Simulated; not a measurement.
Program: an electronic-structure code.

The input (input.yaml):

```yaml
accuracy: low
crystal:
  lattice:
    - [9.298624, 0.0, 0.0]
    - [0.0, 9.298624, 0.0]
    - [0.0, 0.0, 9.298624]
  atoms:
    - { symbol: F, position: [0.24361519, 0.23239847, 0.19887799] }
    - { symbol: H, position: [0.30292331, 0.1561035, 0.16838299] }
    - { symbol: F, position: [0.65607481, 0.88769122, 0.60268331] }
    - { symbol: H, position: [0.7040566, 0.97162789, 0.61631979] }
    - { symbol: F, position: [0.57804777, 0.72296734, 0.81132222] }
    - { symbol: H, position: [0.61108093, 0.78669272, 0.73604545] }
    - { symbol: F, position: [0.2440961, 0.95618258, 1.01980379] }
    - { symbol: H, position: [0.15595283, 0.99639076, 1.01336295] }
    - { symbol: F, position: [0.31167875, 0.59927529, 0.50889061] }
    - { symbol: H, position: [0.26081189, 0.6869214, 0.49135615] }
    - { symbol: F, position: [0.80063319, 0.10813121, 0.62212439] }
    - { symbol: H, position: [0.75525473, 0.19120409, 0.59126465] }
    - { symbol: S, position: [-0.06151279, 0.06079383, 0.9597623] }
    - { symbol: C, position: [0.009787, 0.19859984, 0.88615427] }
    - { symbol: S, position: [0.07957407, 0.33509031, 0.82065709] }
    - { symbol: S, position: [0.74920884, 0.45477591, 0.57830686] }
    - { symbol: C, position: [0.85224023, 0.52044579, 0.46317258] }
    - { symbol: S, position: [0.94714042, 0.61436751, 0.36418264] }
    - { symbol: S, position: [0.46331261, 0.16533118, 0.84710379] }
    - { symbol: C, position: [0.42046988, 0.23524283, 0.700947] }
    - { symbol: S, position: [0.37629068, 0.30758388, 0.55142796] }
    - { symbol: S, position: [0.54012154, 0.85009068, 0.21039333] }
    - { symbol: C, position: [0.41839359, 0.72902454, 0.19299832] }
    - { symbol: S, position: [0.31160214, 0.60577938, 0.16013599] }
    - { symbol: S, position: [0.14085964, 0.97397831, 0.43256369] }
    - { symbol: C, position: [0.0606303, 0.90667025, 0.56399478] }
    - { symbol: S, position: [-0.00704776, 0.84046984, 0.70144984] }
    - { symbol: S, position: [0.70109097, 0.43461795, 0.09040166] }
    - { symbol: C, position: [0.66740758, 0.29720682, 0.17941236] }
    - { symbol: S, position: [0.63601386, 0.17149323, 0.28562158] }
basis:
  ecutwfc: 420.0
kpoints:
  mp_grid: { grid: [1, 1, 1] }
hamiltonian:
  xc: pbe
  dispersion: d3bj
scf:
  occupations: { method: fermi_dirac, width: 0.02 }
  lower_state_search: "off"
  max_iter: 90
md:
  timestep: 0.75
  n_steps: 25
  ensemble: nvt_nose_hoover
  temperature: 350.0
  initial_velocities: maxwell_boltzmann
  seed: 750580
  nose_hoover: { tau: 50.0, chain_length: 1 }
  masses: [{ species: F, mass: 0.0 }]
```

Launched with:

```bash
$ dft run input.yaml --threads 1 --pin off --max-ram 3072MiB --backend cpu --events-out ev --progress --plain --runs-dir out
```

Q: What happens when this is run?

A: The input was rejected before any iteration.

```
Error: invalid value for `md.masses[].mass`: must be finite and > 0; got 0 u
```

The PBE-D3(BJ) dynamics run behind this (30 atoms in its input) lasted 0.03 s of wall time on one thread of Arm Neoverse V1. The host was shared, so the time is rough. The program was a development build.
